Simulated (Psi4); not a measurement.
Input for Psi4:
```
memory 2 GB

molecule {
-1 1
C     1.19119079   -0.38292669    0.00717213
C    -0.13122655    0.52167957    0.02064457
N    -1.34791120   -0.10755068    0.08388981
H     2.09946740    0.22915829    0.01714482
H     1.19406526   -1.03706791    0.87919469
H     1.20063277   -1.00631015   -0.88849714
H     0.06822949    1.23865150   -0.89692383
H    -0.02730219    1.17890666    0.90869617
H    -1.45949966   -0.68300083   -0.77374348
}

set {
  basis 6-311g**
  scf_type pk
  puream true
  d_convergence 1e-8
  dft_radial_points 99
  dft_spherical_points 590
}

energy('pbe')
print_variables()
```

Q: Estimate the total energy that PBE/6-311G** run with Psi4 returns for this input.

A: -134.358126 Ha

Q: Predict the number of basis functions from PBE/6-311G**.

A: 90

Q: Give the nuclear repulsion energy at the level PBE/6-311G**.

A: 75.0694 Eh

A gas-phase anion may not be bound at this level; its values then depend on the basis.

Q: Roughly what does it cost on one core?

A: very roughly 21 core-seconds.
